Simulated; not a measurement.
Consider the homolysis of the Ga–O bond: `C[O][Ga]([OH])[O]C` → `C[O][Ga][OH]`• + `C[O]`•.

Gas-phase electronic energies from the program, PBE0-D4/def2-TZVP geometries. CCSD(T)/CBS is the MP2 limit (def2-TZVPP, def2-QZVPP) plus CCSD(T) − MP2 in def2-TZVPP, frozen cores. Open shells (•) are unrestricted, without spin–orbit coupling. For Ga outer-core shells are correlated without core-valence functions, which leaves a few kJ/mol of doubt a bond. Scalar relativity is left out up to krypton. Each species was taken in one conformer, which may not be the lowest.

`C[O][Ga]([OH])[O]C`:

Cartesian coordinates in Å:
```
C 1.990 0.092 1.403
O 1.124 0.109 0.290
Ga -0.621 -0.125 0.440
O -1.339 -0.393 2.041
O -1.630 -0.087 -1.011
C -1.090 0.118 -2.298
H 2.729 -0.706 1.281
H 1.471 -0.067 2.354
H 2.526 1.045 1.464
H -2.291 -0.508 2.011
H -1.567 0.990 -2.759
H -1.295 -0.755 -2.927
H -0.008 0.286 -2.291
```

`C[O][Ga][OH]`•:

```xyz
8

C     0.138   -1.405   -0.320
O     0.250   -0.084    0.140
Ga   -0.840    1.304   -0.227
O    -0.356    2.828    0.593
H    -0.708   -1.931    0.137
H     0.030   -1.466   -1.409
H     1.053   -1.940   -0.045
H     0.432    2.694    1.131
```

`C[O]`•:

Cartesian coordinates in Å:
```
C 0.039 0.035 -0.012
O -0.704 -0.822 -0.753
H -0.321 -0.090 1.029
H -0.125 1.092 -0.268
H 1.111 -0.214 0.003
```

```tsv
species	CCSD(T)/CBS(def2) energy (Eh)
`C[O][Ga]([OH])[O]C`	-2229.84041
`C[O][Ga][OH]`•	-2114.74806
`C[O]`•	-114.93517
```

**Question.** Work out ΔE.

**Answer.** ΔE = (-2114.74806) + (-114.93517) − (-2229.84041) = 0.15718 Eh = +98.6 kcal/mol.

Largest T1 diagnostic among the species: 0.019.

In def2-TZVPP, CCSD(T) changes the Hartree–Fock value by +32.2 kcal/mol (the triples alone add +2.1 kcal/mol) and MP2 changes it by +40.7 kcal/mol; breaking electron pairs costs correlation energy, which Hartree–Fock lacks. The D4 term adds +3.3 kcal/mol with B3LYP and +1.9 kcal/mol with PBE0; it sums over pairs of atoms, weighted by their polarisabilities, and B3LYP, whose exchange is more repulsive, gets the larger term. From PBE to PBE0 (25 % exact exchange), in def2-TZVPP and without D4, ΔE moves by +2.0 kcal/mol.

B3LYP here is the variant with VWN-RPA as its local correlation; programs differ in this.

Wall-clock times of runs on species here (5 to 13 atoms): PBE0-D4/def2-TZVPP single point (3 runs), 3.7 to 4.5 s each on 2 threads, plus one NVIDIA H100 GPU for one of the runs; MP2/def2-QZVPP single point (3 runs), 5.5 to 8 s each on 2 threads, plus one NVIDIA H100 GPU for 2 of the runs; CCSD(T)/def2-TZVPP single point (3 runs), 6 to 9.5 s each on 2 threads, plus one NVIDIA H100 GPU for 2 of the runs; PBE0-D4/def2-TZVP vibrational analysis, 23 s on 2 threads; PBE0-D4/def2-TZVP relaxation (3 runs), 20 to 35 s each on 2 threads, plus one NVIDIA H100 GPU for one of the runs. The processor was AMD EPYC 7R13 (where recorded). Some hosts and some GPUs were shared, so the times are rough. The program was a development build.
